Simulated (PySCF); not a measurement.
Input for PySCF:
```python
from pyscf import gto, scf, mp

mol = gto.M(
    atom='''
C    -1.194763   -0.177288   -0.004768
Si    0.651730    0.095631    0.001613
H    -1.691423    0.430233   -0.767997
H    -1.453261   -1.224363   -0.198556
H    -1.643892    0.094632    0.955005
H     1.230790    1.433406    0.036333
H     1.602142   -1.009007   -0.018754
''',
    basis='6-31g*',
    charge=1,
    spin=0,
    verbose=4,
)

mf = scf.RHF(mol)
mf.kernel()

pt = mp.MP2(mf, frozen=6)
pt.kernel()
print('E(MP2) = %.10f' % pt.e_tot)
```

**Question.** What is the computed SCF-reference HOMO-LUMO gap (MP2/6-31G* in PySCF)?

**Answer.** 13.63 eV

**Question.** What SCF-reference HOMO energy does MP2/6-31G* give?

**Answer.** -19.45 eV

**Question.** What total energy does MP2/6-31G* give?

**Answer.** -329.5897 Eh

**Question.** Estimate the number of basis functions that MP2/6-31G* returns for this input.

**Answer.** 42

**Question.** Give the nuclear repulsion energy at the level MP2/6-31G*.

**Answer.** 55.8327 Eh
